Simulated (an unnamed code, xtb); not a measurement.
One distorted molecule relaxed at several levels (xtb for GFN2-xTB, else the unnamed code in def2-TZVP with def2 ECPs; the unnamed code runs restricted): SnI4 (intended: SMILES [I][Sn]([I])([I])[I]), every atom displaced at random, sigma 0.30 A. The coordinates below are the GFN2-xTB start; PBE and PBE0 both began from another random displacement with the same sigma.

```xyz
5

I     -0.2054    -2.9809    -0.6825
Sn    -0.1343    -0.0422     0.3335
I     -1.8822     0.6987     0.0678
I      1.0864     1.8987    -1.9838
I      1.1355     0.4257     2.2651
```
Charge 0, spin multiplicity 1.

Bonds are judged by distance (1.2 times the sum of covalent radii, 1.32 for bridging hydrogen, 1.5 where pieces are held stiffly; atoms across a flat four-ring of two O, N, S or halogen bridges, and doubly bridged s-block atoms, are not joined).

```
level     first stationary point  lowering from it (kcal/mol)  final structure  point group  I–Sn bonds (Å)  lowest mode (cm⁻¹)  rough cost (core-s, shared machine)
--------  ----------------------  ---------------------------  ---------------  -----------  --------------  ------------------  -----------------------------------
GFN2-xTB                 minimum                          0.0       same bonds           Td           2.741                  41                                    -
PBE                      minimum                          0.0       same bonds           Td  2.701 to 2.702                  40                                  300
PBE0                     minimum                          0.0       same bonds           Td           2.668                  42                                  900
```

GFN2-xTB: Another start of this set ends 2.01 kcal/mol lower at this level (I2Sn + I2, closest contact Sn···I 3.44 Å; C1).
